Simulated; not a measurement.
CH$_{4}$FO$_{2}$Si, SMILES `[CH2][Si](O)(O)F` radical, relaxed with UKS PBE0-D4/def2-TZVP from a PBE-D4/def2-SVP geometry. The force threshold is 0.005 eV/Å; the program also tests the step.

Total charge 0; spin multiplicity 2.

Start:

```xyz
9

C     0.716    1.363   -0.052
Si   -0.204   -0.207    0.198
O     0.794   -1.292    0.954
O    -0.749   -0.954   -1.196
F    -1.534    0.132    1.097
H     0.239    2.352    0.040
H     1.780    1.376   -0.341
H     0.492   -2.217    0.909
H    -1.534   -0.553   -1.608
```

```tsv
step	energy (eV)	largest force (eV/Å)	largest move (Å)
1	-15786.4177	0.965	0.000
2	-15786.4867	0.582	0.024
3	-15786.5113	0.080	0.025
4 (rejected)	-15786.5113	0.273	0.040
5	-15786.5136	0.045	0.020
6	-15786.5138	0.076	0.044
7	-15786.5149	0.014	0.020
8	-15786.5150	0.012	0.016
9	-15786.5150	0.033	0.030
10	-15786.5151	0.026	0.013
11	-15786.5151	0.011	0.017
12 (rejected)	-15786.5151	0.017	0.019
13	-15786.5151	0.005	0.008
```

End:

```xyz
9

C     0.702    1.347   -0.057
Si   -0.216   -0.205    0.199
O     0.736   -1.267    0.975
O    -0.730   -0.947   -1.164
F    -1.513    0.155    1.060
H     0.283    2.320    0.178
H     1.706    1.363   -0.468
H     0.508   -2.196    0.909
H    -1.476   -0.570   -1.632
```

Run time 44 s (4 threads of an Arm Neoverse V2 on a shared host); peak host memory 0.53 GiB.
